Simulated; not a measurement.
Fm51+, 49 electrons, occupied as [Kr] 4d10 4f3 (the NIST ground configuration).

Method: scalar-relativistic Kohn-Sham, LB94 model potential, spin-polarised, spherical densities, finite nucleus; open shells are filled with parallel spins first (spin-orbit coupling, left out, can overturn this in heavy ions); Fermi nuclear charge, rms radius 5.89 fm (estimated from 0.836 A^(1/3) + 0.57 fm); computed with a radial shooting solver on a logarithmic mesh with Libxc functionals.

Energy parts (hartree):
| part | energy |
|---|---|
| kinetic | 40665.2979 |
| electron-nucleus | -80311.8753 |
| Hartree | 7170.2117 |
(The LB94 potential has no energy functional, so no total or exchange-correlation energy is given.)

Orbitals (lengths in bohr, moments of r in powers of bohr; <r^-3> diverges for s and p1/2):
1s up: occ. 1; eigenvalue (hartree) -5345.798
1s down: occ. 1; eigenvalue (hartree) -5345.798
2s up: occ. 1; eigenvalue (hartree) -1107.171
2s down: occ. 1; eigenvalue (hartree) -1107.178
2p up: occ. 3; eigenvalue (hartree) -907.9684; <r^-3> 68750
2p down: occ. 3; eigenvalue (hartree) -907.9749; <r^-3> 68750
3s up: occ. 1; eigenvalue (hartree) -353.2489
3s down: occ. 1; eigenvalue (hartree) -353.2281
3p up: occ. 3; eigenvalue (hartree) -298.7548; <r^-3> 17490
3p down: occ. 3; eigenvalue (hartree) -298.7151; <r^-3> 17500
3d up: occ. 5; eigenvalue (hartree) -257.8906; <r^-3> 1786
3d down: occ. 5; eigenvalue (hartree) -257.8677; <r^-3> 1787
4s up: occ. 1; eigenvalue (hartree) -152.2632
4s down: occ. 1; eigenvalue (hartree) -151.9728
4p up: occ. 3; eigenvalue (hartree) -133.2899; <r^-3> 5501
4p down: occ. 3; eigenvalue (hartree) -133.0221; <r^-3> 5487
4d up: occ. 5; eigenvalue (hartree) -117.2973; <r^-3> 548.9
4d down: occ. 5; eigenvalue (hartree) -117.0331; <r^-3> 547.5
4f up: occ. 3; eigenvalue (hartree) -102.8908; <r^-3> 136.9
4f down: occ. 0; eigenvalue (hartree) -102.6338; <r^-3> 137.1

The highest occupied level is 4f up at -2799.8 eV. Summed over all electrons, <r^2> = 2.269 bohr^2, which gives a Langevin (diamagnetic) susceptibility term of -1.8 x 10^-6 cm^3/mol. For comparison, the ionisation energy in NIST's Atomic Spectra Database is 2760 eV (theoretical). In exact Kohn-Sham theory the highest level is minus the ionisation energy, but local and semilocal functionals leave it too shallow, through self-interaction and a potential that decays too fast; potentials with the right tail come closer. The spin density at the nucleus is -29.2 e/bohr^3 (1s 0.3, 2s 10.8, 3s -134.3, 4s 94.0). Spin moment in Bohr magnetons: 3. The electron density at the nucleus is 1.369e+07 e/bohr^3 (large components only). The density falls to 0.001 e/bohr^3 at r = 0.84 bohr.

Run time: the calculation behind this took 0.22 s of wall time on one thread (processor not recorded).
